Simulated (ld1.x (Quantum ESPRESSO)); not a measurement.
## Tl (Z = 81): ultrasoft pseudisation with LDA (PZ), fully relativistic reference atom.

The input file (ld1.x (Quantum ESPRESSO) 7.5):

```
&input
   title='Tl', zed=81., rel=2, dft='PZ', iswitch=3,
   config='[Xe] 4f14 5d10 6s2 6p0.5', rel_dist='average',
   nld=5, rlderiv=3.55, eminld=-3.0, emaxld=5.0, deld=0.02
 /
 &inputp
   pseudotype=3, tm=.true., lloc=-2, rcloc=0.90,
   nlcc=.true., new_core_ps=.true.,
   which_augfun='PSQ', rmatch_augfun_nc=.true.,
   file_pseudopw='Tl.UPF', file_wfcaegen='ae.wfc', file_wfcncgen='nc.wfc', file_beta='beta', file_chi='chi', file_wfcusgen='us.wfc'
 /
6
6S  1  0   2.00   0.00  1.70  2.05  0.0
6S  1  0   0.00   1.65  1.70  2.05  0.0
6P  2  1   0.50   0.00  2.85  3.25  0.0
6P  2  1   0.00   0.25  2.85  3.25  0.0
5D  3  2  10.00   0.00  0.95  1.20  0.0
5D  3  2   0.00  -0.85  0.95  1.20  0.0
 &test
   configts(1)='5d10 6s2 6p0.5'
 /
```

Command:

```bash
ld1.x < Tl.in > Tl.out
```

Output (shortened: banner, matrices, multipoles, cross overlaps and the repeated all-electron block are left out):

```
Program LD1 v.7.5
     --------------------------- All-electron run ----------------------------

     Tl
     dirac relativistic calculation

     atomic number is 81.00
     dft =PZ   lsd =0 sic =0 latt =0  beta=0.20 tr2=1.0E-14
     Exchange-correlation= PZ
                           (   1   1   0   0   0   0   0)
     mesh =1281 r(mesh) = 100.03807 a.u. xmin = -7.00 dx = 0.01250
     1 Ry =  13.60569312 eV, c = 137.03599908

     n l j   nl                  e(Ry)          e(Ha)          e(eV)
     Spin orbit split results
     1 0 0.5 1S 1( 2.00)     -6278.7251     -3139.3626    -85426.4075
     2 0 0.5 2S 1( 2.00)     -1117.2750      -558.6375    -15201.3012
     2 1 0.5 2P 1( 2.00)     -1072.6600      -536.3300    -14594.2832
     2 1 1.5 2P 1( 4.00)      -920.9723      -460.4862    -12530.4665
     3 0 0.5 3S 1( 2.00)      -266.8171      -133.4086     -3630.2320
     3 1 0.5 3P 1( 2.00)      -246.6850      -123.3425     -3356.3209
     3 1 1.5 3P 1( 4.00)      -212.9689      -106.4845     -2897.5899
     4 0 0.5 4S 1( 2.00)       -59.6895       -29.8447      -812.1170
     4 1 0.5 4P 1( 2.00)       -51.0238       -25.5119      -694.2136
     4 1 1.5 4P 1( 4.00)       -42.8077       -21.4038      -582.4282
     3 2 1.5 3D 1( 4.00)      -179.6913       -89.8457     -2444.8249
     3 2 2.5 3D 1( 6.00)      -172.4867       -86.2434     -2346.8015
     5 0 0.5 5S 1( 2.00)        -9.8773        -4.9386      -134.3870
     5 1 0.5 5P 1( 2.00)        -6.9577        -3.4789       -94.6648
     5 1 1.5 5P 1( 4.00)        -5.4549        -2.7274       -74.2173
     4 2 1.5 4D 1( 4.00)       -28.6525       -14.3262      -389.8367
     4 2 2.5 4D 1( 6.00)       -27.1198       -13.5599      -368.9840
     4 3 2.5 4F 1( 6.00)        -8.8245        -4.4122      -120.0632
     4 3 3.5 4F 1( 8.00)        -8.4862        -4.2431      -115.4600
     5 2 1.5 5D 1( 4.00)        -1.4995        -0.7497       -20.4017
     5 2 2.5 5D 1( 6.00)        -1.3365        -0.6683       -18.1845
     6 0 0.5 6S 1( 2.00)        -0.9607        -0.4804       -13.0716
     6 1 0.5 6P 1( 0.17)        -0.4652        -0.2326        -6.3299
     6 1 1.5 6P 1( 0.33)        -0.3700        -0.1850        -5.0340
     Averaged results
     1 0     1S 1( 2.00)     -6278.7251     -3139.3626    -85426.4075
     2 0     2S 1( 2.00)     -1117.2750      -558.6375    -15201.3012
     2 1     2P 1( 6.00)      -971.5349      -485.7674    -13218.4054
     3 0     3S 1( 2.00)      -266.8171      -133.4086     -3630.2320
     3 1     3P 1( 6.00)      -224.2076      -112.1038     -3050.5002
     4 0     4S 1( 2.00)       -59.6895       -29.8447      -812.1170
     4 1     4P 1( 6.00)       -45.5464       -22.7732      -619.6900
     3 2     3D 1(10.00)      -175.3686       -87.6843     -2386.0108
     5 0     5S 1( 2.00)        -9.8773        -4.9386      -134.3870
     5 1     5P 1( 6.00)        -5.9558        -2.9779       -81.0331
     4 2     4D 1(10.00)       -27.7329       -13.8664      -377.3251
     4 3     4F 1(14.00)        -8.6312        -4.3156      -117.4328
     5 2     5D 1(10.00)        -1.4017        -0.7009       -19.0714
     6 0     6S 1( 2.00)        -0.9607        -0.4804       -13.0716
     6 1     6P 1( 0.50)        -0.4017        -0.2009        -5.4660

     final scf error:  5.3E-15 reached in  39 iterations

     Etot =  -40555.516278 Ry,  -20277.758139 Ha, -551785.908927 eV

     Ekin =   47001.790331 Ry,   23500.895165 Ha,  639491.935473 eV
     Encl = -102498.139011 Ry,  -51249.069506 Ha,-1394558.225062 eV
     Eh   =   15682.272852 Ry,    7841.136426 Ha,  213368.191891 eV
     Exc  =    -741.440450 Ry,    -370.720225 Ha,  -10087.811228 eV

     normalization and overlap integrals

     s(1S/1S) =  1.000000  <r> =   0.0163  <r2> =    0.0004  r(max) =   0.0100
     s(2S/2S) =  1.000000  <r> =   0.0681  <r2> =    0.0056  r(max) =   0.0582
     s(2P/2P) =  1.000000  <r> =   0.0559  <r2> =    0.0039  r(max) =   0.0431
     s(2P/2P) =  1.000000  <r> =   0.0647  <r2> =    0.0051  r(max) =   0.0507
     s(3S/3S) =  1.000000  <r> =   0.1771  <r2> =    0.0360  r(max) =   0.1642
     s(3P/3P) =  1.000000  <r> =   0.1675  <r2> =    0.0328  r(max) =   0.1523
     s(3P/3P) =  1.000000  <r> =   0.1836  <r2> =    0.0391  r(max) =   0.1683
     s(4S/4S) =  1.000000  <r> =   0.3917  <r2> =    0.1734  r(max) =   0.3699
     s(4P/4P) =  1.000000  <r> =   0.3932  <r2> =    0.1762  r(max) =   0.3653
     s(4P/4P) =  1.000000  <r> =   0.4278  <r2> =    0.2081  r(max) =   0.3987
     s(3D/3D) =  1.000000  <r> =   0.1595  <r2> =    0.0299  r(max) =   0.1311
     s(3D/3D) =  1.000000  <r> =   0.1644  <r2> =    0.0316  r(max) =   0.1344
     s(5S/5S) =  1.000000  <r> =   0.8768  <r2> =    0.8625  r(max) =   0.8030
     s(5P/5P) =  1.000000  <r> =   0.9404  <r2> =    0.9988  r(max) =   0.8441
     s(5P/5P) =  1.000000  <r> =   1.0359  <r2> =    1.2134  r(max) =   0.9329
     s(4D/4D) =  1.000000  <r> =   0.4336  <r2> =    0.2173  r(max) =   0.3889
     s(4D/4D) =  1.000000  <r> =   0.4448  <r2> =    0.2285  r(max) =   0.3987
     s(4F/4F) =  1.000000  <r> =   0.4646  <r2> =    0.2595  r(max) =   0.3563
     s(4F/4F) =  1.000000  <r> =   0.4711  <r2> =    0.2668  r(max) =   0.3608
     s(5D/5D) =  1.000000  <r> =   1.3575  <r2> =    2.1635  r(max) =   1.0975
     s(5D/5D) =  1.000000  <r> =   1.4145  <r2> =    2.3564  r(max) =   1.1253
     s(6S/6S) =  1.000000  <r> =   2.4291  <r2> =    6.7034  r(max) =   2.0504
     s(6P/6P) =  1.000000  <r> =   3.1333  <r2> =   11.3445  r(max) =   2.5359
     s(6P/6P) =  1.000000  <r> =   3.5674  <r2> =   14.6974  r(max) =   2.8736

     ------------------------ End of All-electron run ------------------------

     --------------------- Generating US pseudopotential ---------------------

      Generating local potential from pseudized AE potential:
      Matching radius rcloc =   0.9000
      Enforcing V''(0)=0 (lloc=-2)

      Local pseudo, rcloc= 0.910 Estimated cut-off energy=    37.77 Ry

      Computing core charge for nlcc:

       r > 0.93 : true rho core
      Core charge pseudized with two Bessel functions
      Integrated core pseudo-charge :  20.38

     Fully relativistic calculation: |psi|^2

     Wfc 6S LC norm =  0.99991241 SC norm =  0.00008698 missing  0.00000062

     Wfc 6P LC norm =  0.99995036 SC norm =  0.00004944 missing  0.00000020

     Wfc 6P LC norm =  0.99996263 SC norm =  0.00003497 missing  0.00000240

     Wfc 5D LC norm =  0.99971040 SC norm =  0.00028959 missing  0.00000001

     Wfc 5D LC norm =  0.99973188 SC norm =  0.00026805 missing  0.00000007
      Wfc-us  6S rcutus= 2.025  Estimated cut-off energy=    10.75 Ry
      Wfc-us  6S rcutus= 2.025  Estimated cut-off energy=    15.05 Ry
      Wfc-us  6P rcutus= 3.256  Estimated cut-off energy=     7.39 Ry
      Wfc-us  6P rcutus= 3.256  Estimated cut-off energy=     7.22 Ry
      Wfc-us  6P rcutus= 3.256  Estimated cut-off energy=    10.38 Ry
      Wfc-us  6P rcutus= 3.256  Estimated cut-off energy=     8.90 Ry
      Wfc-us  5D rcutus= 1.198  Estimated cut-off energy=    78.32 Ry
      Wfc-us  5D rcutus= 1.198  Estimated cut-off energy=    77.92 Ry
      Wfc-us  5D rcutus= 1.198  Estimated cut-off energy=    79.56 Ry
      Wfc-us  5D rcutus= 1.198  Estimated cut-off energy=    78.78 Ry

     Q pseudized with Bessel functions
     Expected ecutrho=     436.4337 due to l1=  2   l2=  2

     ------------------- End of pseudopotential generation -------------------

     Computing logarithmic derivative in   3.53184
     Computing logarithmic derivative in   3.53184
     Computing the partial wave expansion
     R is outside the sphere for l=    0 j= 0.50
     R is outside the sphere for l=    0 j= 0.50
     R is outside the sphere for l=    1 j= 0.50
     R is outside the sphere for l=    1 j= 0.50
     R is outside the sphere for l=    1 j= 1.50
     R is outside the sphere for l=    1 j= 1.50
     R is outside the sphere for l=    2 j= 1.50
     R is outside the sphere for l=    2 j= 1.50
     R is outside the sphere for l=    2 j= 2.50
     R is outside the sphere for l=    2 j= 2.50

     ---------------------- Testing the pseudopotential ----------------------

     Tl
     dirac relativistic calculation

     atomic number is 81.00   valence charge is 13.00
     dft =PZ   lsd =0 sic =0 latt =0  beta=0.20 tr2=1.0E-14
     mesh =1281 r(mesh) = 100.03807 xmin = -7.00 dx = 0.01250

     n l  j  nl             e AE (Ry)       e PS (Ry)    De AE-PS (Ry)
     3 2 1.5 5D   1( 4.00)       -1.49949       -1.49945       -0.00004
     3 2 2.5 5D   1( 6.00)       -1.33654       -1.33658        0.00004
     1 0 0.5 6S   1( 2.00)       -0.96074       -0.96074        0.00000
     2 1 0.5 6P   1( 0.17)       -0.46524       -0.46524        0.00000
     2 1 1.5 6P   1( 0.33)       -0.36999       -0.36999        0.00000

     eps = 1.8E-16  iter =  4

     Etot =  -40555.516278 Ry,  -20277.758139 Ha, -551785.908927 eV
     Etotps =  -153.780246 Ry,     -76.890123 Ha,   -2092.286836 eV

     Ekin =      71.374646 Ry,      35.687323 Ha,     971.101527 eV
     Encl =    -258.306293 Ry,    -129.153147 Ha,   -3514.436157 eV
     Ehrt =      88.419474 Ry,      44.209737 Ha,    1203.008232 eV
     Ecxc =     -71.166171 Ry,     -35.583085 Ha,    -968.265081 eV
     (Ecc =     -51.392190 Ry,     -25.696095 Ha,    -699.226373 eV)
     Epseu=      15.898098 Ry,       7.949049 Ha,     216.304644 eV

     ---------------------- End of pseudopotential test ----------------------
```

Note: ghost states, extra bound levels that the all-electron valence spectrum of the same l lacks: p1/2 at -4792.6 eV, s at -381.2 eV (p3/2 not tested). A true bound ghost makes a file unfit for plane-wave use. Its overlap operator is not positive definite in a basis up to 400 Ry (lowest eigenvalue p3/2 -0.03), so the file is unfit for use: the generalised eigenproblem breaks down once the basis is large enough, and its test numbers describe a broken file.

Generation and configuration tests took about 2.3 s on one core of a shared server CPU.
